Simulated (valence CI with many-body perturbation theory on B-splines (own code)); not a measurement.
**No⁸⁹⁺ in brief**

Computed by relativistic CI+MBPT: three valence electrons over a frozen Dirac-Fock core [Ne], a basis of 9 s, 9 p, 8 d, 6 f, 3 g, 1 h functions for each j, with the one-electron correlation potential Σ1, the two-electron term Σ2, the three-electron term Σ3, Breit, model QED; selected CI, second order for the rest, scaled by the run's own slope (own B-spline code, finite nucleus).

No measured spectrum was set against this ion. As an estimate, large intervals hold to a few tenths of a per cent, small ones and those within an open d or f shell to about a per cent.

Levels are named by their leading jj configuration (3d3/2^4 stands for four electrons in 3d with j = 3/2), which in mixed levels can hold well under half, so a name can repeat and another be missing.

Rates and lifetimes use the calculated energies. Strong lines usually hold to 10 to 20 %, long lifetimes can be off by a factor of two.

Q: What is the ground level?

A: (3s^2 3p1/2) J=1/2, composition 100 % 3s2.3p 2P°, g = 0.624.

Q: Among levels below 4423.5 eV, which E1 lines absorb most strongly from the ground level?

A: to (3s^2 3d3/2) J=3/2 at 0.5720 nm, f = 0.931; to (3s 3p1/2 3p3/2) J=1/2 at 0.5853 nm, f = 0.336; to (3s 3p1/2 3p3/2) J=3/2 at 0.5921 nm, f = 0.0761.

Q: What are the static dipole polarisabilities of the lowest levels?

A: (3s^2 3p1/2) J=1/2 0.000467 bohr³, of which the core gives 9.76e-06.

Q: What is the ionisation energy?

A: 15177 eV; NIST lists 15200 ± 300 eV (theoretical).

Q: Where does the other parity begin?

A: At (3s 3p1/2^2) J=1/2, 290.7 eV.

Q: How well does LS coupling describe the low levels?

A: Among the lowest 20 levels the leading LS term, summed over configurations, holds 60 % on average. For single configurations the figures are 56 % in LS and 92 % in jj coupling. Terms mix most in the J = 5/2 level at 3091.5 eV, where the leading one holds 37 %.

Cost: the run behind this took 13 s (wall time) on one thread of Arm Neoverse V2. The host was shared, so the time is rough.
